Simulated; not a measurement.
Reactions of BF$_{2}$H$_{5}$Si$_{2}$, SMILES `B[Si](F)(F)[SiH3]`.

Computed with an electronic-structure code on PBE0-D4/def2-TZVP structures; ΔE is electronic, products minus reactants. CBS: MP2 limit from def2 TZ/QZ plus the TZ coupled-cluster correction, frozen cores. This one scheme is used for every species. DFT in def2-TZVPP. def2 core potentials past Kr. For As, Br, Sb outer-core shells are correlated without core-valence functions, which leaves a few kJ/mol of doubt a bond. Scalar relativity is left out up to krypton. One conformer a species, not always the lowest. Close contacts that the SMILES don't draw, and that count in the energies: H···B 1.38 Å in `B[SiH2][SbH][CH3]`.

```
                                                                          reaction  CCSD(T)/CBS(def2) (kJ/mol)
        `B[Si](F)(F)[SiH3]` + `N=C(O)[SiH3]` → `N=C([SiH3])O[SiH3]` + `B[SiH](F)F`                         -92
`B[Si](F)(F)[SiH3]` + `[CH3][SbH][SiH3]` → `B[SiH2][SbH][CH3]` + `F[SiH](F)[SiH3]`                         -55
                             `B[Si](F)(F)[SiH3]` + HBr → `BBr` + `F[SiH](F)[SiH3]`                        -119
                            `B[Si](F)(F)[SiH3]` + HBr → `F[Si](F)([SiH3])Br` + BH₃                           ?
     `B[Si](F)(F)[SiH3]` + `[NH2][AlH][OH]` → `B[O][AlH][NH2]` + `F[SiH](F)[SiH3]`                        -171
                        `B[Si](F)(F)[SiH3]` + `N=CO` → `BOC=N` + `F[SiH](F)[SiH3]`                           ?
                          `B[Si](F)(F)[SiH3]` + `OCO` → `OCO[SiH3]` + `B[SiH](F)F`                           ?
                `B[Si](F)(F)[SiH3]` + `OB(Cl)Cl` → `[SiH3]OB(Cl)Cl` + `B[SiH](F)F`                         -98
                 `B[Si](F)(F)[SiH3]` + `CO[AsH2]` → `CO[AsH][SiH3]` + `B[SiH](F)F`                         -26
                  `B[Si](F)(F)[SiH3]` + `NB(O)Cl` → `BOB(N)Cl` + `F[SiH](F)[SiH3]`                        -150
```

Q: Fill in the missing values. (An estimate is asked.)

A: the program gave: `B[Si](F)(F)[SiH3]` + HBr → `F[Si](F)([SiH3])Br` + BH₃: -129.9 kJ/mol; `B[Si](F)(F)[SiH3]` + `N=CO` → `BOC=N` + `F[SiH](F)[SiH3]`: -141.6 kJ/mol; `B[Si](F)(F)[SiH3]` + `OCO` → `OCO[SiH3]` + `B[SiH](F)F`: -83.4 kJ/mol.

Largest T1 diagnostic: 0.015, for `BOC=N`.

Wall-clock times of runs on species here (2 to 12 atoms): PBE0-D4/def2-TZVPP single point (23 runs), 0.45 to 8 s each on 2 to 4 threads; PBE0-D4/def2-TZVP relaxation (23 runs), 2 s to 2.6 min each on 2 to 4 threads; CCSD(T)/def2-TZVPP single point (23 runs), 0.85 s to 4.1 min each on 2 to 4 threads, plus one NVIDIA H100 GPU for 2 of the runs; PBE0-D4/def2-TZVP vibrational analysis (21 runs), 3.5 s to 13 min each on 2 to 4 threads. They ran on various AMD EPYC, Arm Neoverse and Intel Xeon processors (where recorded). Some hosts and some GPUs were shared, so the times are rough. The program was a development build.
